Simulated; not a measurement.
## One elementary step

Start structure (Si$_{4}$H$_{11}$OF, closed shell), relaxed at PBE0-D4/def2-TZVP:

```
17
angstrom
Si -0.2440 0.3366 -0.1937
Si 1.2752 -1.3687 0.3309
Si -0.5458 0.4263 -2.5173
Si -2.2957 -0.1028 0.8540
F 0.2656 1.8088 0.3044
H 2.4819 0.9989 2.7003
O 2.5598 0.9821 1.7440
H 2.6233 -1.1446 -0.2420
H 1.3314 -1.6778 1.7809
H 0.6677 -2.5501 -0.3564
H -1.5040 1.5020 -2.8885
H 0.7440 0.6618 -3.2194
H -1.1008 -0.8853 -2.9496
H -2.7452 -1.4551 0.4250
H -2.1449 -0.0922 2.3344
H -3.3297 0.8949 0.4685
H 1.9612 1.6654 1.4246
```

The step: Si₄H₉F ([F][Si]([SiH3])([SiH3])[SiH3]) + H₂O → Si₃H₇OF ([OH][Si]([F])([SiH3])[SiH3]) + SiH₄; bonds formed: Si1–O7, Si2–H6; bonds broken: Si1–Si2, H6–O7. Computed with an electronic-structure code (basis: def2-TZVPP and def2-QZVPP); correlated methods freeze the cores. Extrapolation: Hartree–Fock as exp(−7.88 √X), correlation as X^−2.97. Energies below are by CCSD(T) at an estimated basis limit (MP2 extrapolated from triple and quadruple zeta, plus CCSD(T) − MP2 in triple zeta).

Q: What are the electronic barrier and the energy of the step, from the start structure to the end structure? (Judge from chemistry; the value comes from the calculation.)

A: The calculation gives: Barrier 37.33 kcal/mol; step energy -20.61 kcal/mol (downhill); reverse barrier, their difference, 57.94 kcal/mol. Barrier and step energy count from the start structure, the reverse barrier from the end structure.

The saddle point: One imaginary mode of 486i cm⁻¹.
```csv
pair,start (Å),saddle (Å),end (Å)
Si1–O7,3.47,1.84,1.64
Si2–H6,3.56,2.08,1.48
Si1–Si2,2.34,2.87,4.33
H6–O7,0.96,1.07,3.66
```

Zero-point energy (harmonic, PBE0-D4): ZPE is 64.07 kcal/mol at the start and 62.22 kcal/mol at the saddle, so the barrier goes from 37.33 to 35.48 kcal/mol.

T1 diagnostic: at most 0.015.

Labels in which every atom is bracketed show which atoms are joined, not bond orders.

For scale, one of the runs: CCSD(T)/def2-TZVPP, 384 basis functions, launched by `dft run in.yaml --threads 4 --pin off --events-out ev --progress --plain --max-ram 41984MiB --backend cuda --devices 0, --max-vram 37GiB`. Time: 9.5 s of wall clock on 4 CPU threads of an AMD EPYC 7R13 and a share of one NVIDIA H100; the host was shared. Peak host memory: 0.89 GiB.
